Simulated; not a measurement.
N2O, triplet, geometry from GFN2-xTB (a higher spin typed on purpose: for a closed-shell molecule this is an excited state); the program with WB97X/cc-pVDZ.

Input for the program:
Input:
```yaml
crystal:
  periodic: [false, false, false]
  atoms:
    - {symbol: N, position_ang: [-1.11207951, 0.18770142, -0.08796653]}
    - {symbol: N, position_ang: [-0.06669695, -0.37241031, 0.09662560]}
    - {symbol: O, position_ang: [1.03142941, 0.16162027, -0.00757669]}
basis:
  gaussian:
    orbitals: cc-pVDZ
hamiltonian:
  xc: {name: wB97X}
magnetization: {spin_polarized: true, initial_magnetization: 2}
accuracy: high
```

Output, abridged:

```
Functional definition: wB97X
867 factors; integrals over basis functions are off by at most 2.9e-9 eV
172 factors; integrals over basis functions are off by at most 2.0e-9 eV
mean field evaluation 1: about -5019.5325 eV, gradient 1.8e1 eV
mean field evaluation 2: about -5019.5032 eV, gradient 2.0e1 eV
mean field evaluation 4: about -5020.8755 eV, gradient 1.1e0 eV
mean field evaluation 8: about -5020.9875 eV, gradient 1.5e-1 eV
mean field evaluation 16: about -5020.9881 eV, gradient 9.2e-4 eV
mean field evaluation 32: about -5020.9881 eV, gradient 1.0e-7 eV
mean field -5020.98811364 eV, -184.5179098284 hartree, gradient 2.3e-8 eV, S^2 2.006723; 1 other end points of the search recorded, 0 dependent functions left out
reference -5020.98811277 eV, -184.5179097964 hartree; 12, 10 occupied and 30, 32 virtual orbitals, 867 factors
Total energy: -5020.98811277 eV, -184.5179097964 hartree
```
